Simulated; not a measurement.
Program: an electronic-structure code.

The input (input.yaml):

```yaml
crystal:
  periodic: [false, false, false]
  atoms:
    - { symbol: O, position_ang: [-1.887803, -0.380718, 0.217691] }
    - { symbol: C, position_ang: [-0.476571, -0.08242, 0.026492] }
    - { symbol: Si, position_ang: [0.605343, -1.570461, 0.263314] }
    - { symbol: C, position_ang: [-0.040255, 1.2447, -0.036132] }
    - { symbol: Cl, position_ang: [-1.106089, 2.754642, -0.033001] }
    - { symbol: H, position_ang: [-2.397262, 0.563968, 0.267739] }
    - { symbol: H, position_ang: [1.958771, -1.109489, 0.179551] }
    - { symbol: H, position_ang: [0.263708, -2.459597, -0.69081] }
    - { symbol: H, position_ang: [0.243292, -1.962486, 1.629556] }
    - { symbol: H, position_ang: [1.052533, 1.575821, -0.093371] }
magnetization:
  spin_polarized: true
basis:
  gaussian: { orbitals: STO-3G }
hamiltonian:
  xc: b3lyp
  dispersion: d4
md:
  timestep: 0.25
  n_steps: 25
  ensemble: nvt_nose_hoover
  temperature: 1500.0
  initial_velocities: maxwell_boltzmann
  seed: 646884
  nose_hoover: { tau: 100.0, chain_length: 5 }
  dt: 0.5
```

Command:

```bash
$ dft run input.yaml --threads 1 --pin off --max-ram 2048MiB --backend cpu --events-out ev --progress --plain --runs-dir out
```

Problem. What happens when this is run?

Solution. The program refused the input.

```
Error: YAML parse error: error: line 29 column 3: unknown field `dt`, expected one of timestep, n_steps, ensemble, temperature, temperature_schedule, friction, pressure, stress_2d, fix_cell, beads, quantum_up_to, nose_hoover, initial_velocities, initial_site_velocities, seed, constraints, density_extrapolation, masses
  --> <input>:29:3
   |
27 |   seed: 646884
28 |   nose_hoover: { tau: 100.0, chain_length: 5 }
29 |   dt: 0.5
   |   ^ unknown field `dt`, expected one of timestep, n_steps, ensemble, temperature, temperature_schedule, friction, pressure, stress_2d, fix_cell, beads, quantum_up_to, nose_hoover, initial_velocities, initial_site_velocities, seed, constraints, density_extrapolation, masses
```

Timing: the B3LYP-D4/STO-3G dynamics run behind this (10 atoms in its input) lasted 0.03 s of wall time on one thread of Arm Neoverse N1. The host was shared with other jobs. The program was a development build.
